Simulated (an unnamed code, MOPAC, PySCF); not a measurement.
Complex: HI (SMILES I) (first 2 atoms) with Si2H6 (SMILES [SiH3][SiH3]); geometry from B3LYP-D3(BJ)/def2-TZVP, rigid monomers moved along the line of their centres of mass till H2···Si3 is 3.54 Å.
(charge 0, multiplicity 1):
```xyz
10

I     -0.6121    -0.3548    -0.5704
H      0.3242    -0.2524     0.7434
Si    -0.3664     0.0632     4.2008
Si     0.1280     0.2463     6.4849
H     -1.1856    -1.1422     3.9317
H      0.8924    -0.0505     3.4184
H     -1.0994     1.2586     3.7212
H     -1.1247     0.3650     7.2697
H      0.9625     1.4468     6.7328
H      0.8682    -0.9533     6.9453
```

Counterpoise-corrected where a basis set is named; no monomer relaxation. Rows marked so take none.

Correlated levels freeze the cores. Filled d and f shells under p-block atoms count as core. CBS: X⁻³ extrapolation of the correlation energy, Hartree–Fock from the larger set. Rows in 3-21G, LANL2DZ, STO-3G carry no dispersion term and start afresh at each structure; the Pople sets are all-electron and without relativity. LANL2DZ brings its own core potentials from Na on. The state reached by AM1, PM3, PM6, PM7 isn't checked; PM7 holds dispersion and hydrogen-bond terms.

Codes used: unnamed code; MOPAC for AM1, PM3, PM6, PM7 (differences of heats of formation); PySCF for 3-21G rows, LANL2DZ rows, STO-3G rows, the dispersion terms. Each number belongs to the level named beside it. In def2 rows elements past Kr take small-core potentials, without spin–orbit coupling.

Other levels give for the interaction energy: PBE/def2-TZVPPD -18.4; B3LYP/def2-TZVPPD 6.0; B3LYP-D3(BJ)/def2-TZVPPD -45.0; wB97M-V/def2-TZVPPD -31.7; MP2/CBS(def2-SVPD, def2-TZVPPD) + ΔCCSD(T)/def2-SVPD -33.8 meV.

### Question
What do these common cheap choices give for the same quantity: AM1, PM3, PM6, PM7, HF/STO-3G (no counterpoise), HF/3-21G (no counterpoise), B3LYP/3-21G (no counterpoise), B3LYP/LANL2DZ (no counterpoise)?

### Answer
AM1 -4.8; PM3 -39.4; PM6 -18.7; PM7 -14.1; HF/STO-3G (no counterpoise) 3.9; HF/3-21G (no counterpoise) -5.0; B3LYP/3-21G (no counterpoise) -13.7; B3LYP/LANL2DZ (no counterpoise) 3.5 meV. They span -39.4 to 3.9 meV.
